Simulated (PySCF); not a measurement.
# Steps of a relaxation of [Ce(CN)2]+

[Ce(CN)2]+ (singlet in the valence; each metal's 4f electrons, 1 of them, lie in its core potential, out of spins and levels). PySCF 2.14.0, RKS PBE0, Ce lcecp-1-SVP with ECP47, C def2-SVP, N def2-SVP; non-relativistic Hamiltonian with scalar-relativistic core potentials where named; density fitting; no spin-orbit coupling. Origin of the start: template. Columns: position (Å) and force (eV/Å). Energies are counted from the last step; some of the 13 steps are shown. Forces carry noise of the integration grid, about 0.01 to 0.03 eV/Å.

Run from Python with OMP_NUM_THREADS=2. Where DIIS fails, smearing, a level shift and second-order steps follow.
It took 34 s on 2 threads of Arm Neoverse V1, on a shared host, from the converged density of the start.

```xyz
5
step 0  E = 0.395 eV
Ce    0.0000    0.0000   -0.3503     0.00    0.00    0.93
C     2.3131    0.0000    0.6849    -1.34    0.00   -0.32
N     3.3810    0.0000    1.1628    -0.19    0.00   -0.14
C    -2.3131    0.0000    0.6849     1.34    0.00   -0.32
N    -3.3810    0.0000    1.1628     0.19    0.00   -0.14
```

```xyz
5
step 4  E = 0.004 eV
Ce    0.0000    0.0000   -0.5339     0.00    0.00    0.08
C     1.9999    0.0000    0.7331    -0.06    0.00   -0.04
N     3.0684    0.0000    1.2065    -0.03    0.00    0.00
C    -1.9999    0.0000    0.7331     0.06    0.00   -0.04
N    -3.0684    0.0000    1.2065     0.03    0.00    0.00
```

```xyz
5
step 8  E = 0.001 eV
Ce    0.0000    0.0000   -0.5945     0.00    0.00   -0.01
C     1.9569    0.0000    0.7182     0.18    0.00    0.06
N     2.9980    0.0000    1.2516    -0.14    0.00   -0.06
C    -1.9569    0.0000    0.7182    -0.18    0.00    0.06
N    -2.9980    0.0000    1.2516     0.14    0.00   -0.06
```

Question: Where does the relaxation end?

Answer: It converges at step 12 in C2v:
```xyz
5
step 12  E = 0
Ce    0.0000    0.0000   -0.6196
C     1.9588    0.0000    0.6959
N     2.9671    0.0000    1.2865
C    -1.9588    0.0000    0.6959
N    -2.9671    0.0000    1.2865
```

Question: How did the contacts change?

Answer: 
| contact | start (Å) | end (Å) |
| --- | --- | --- |
| Ce1–C2 (CN) | 2.534 | 2.360 |
| Ce1–C4 (CN) | 2.534 | 2.360 |


An lcecp potential fixes the number of 4f electrons, so in runs with it no electron can move into or out of that shell.
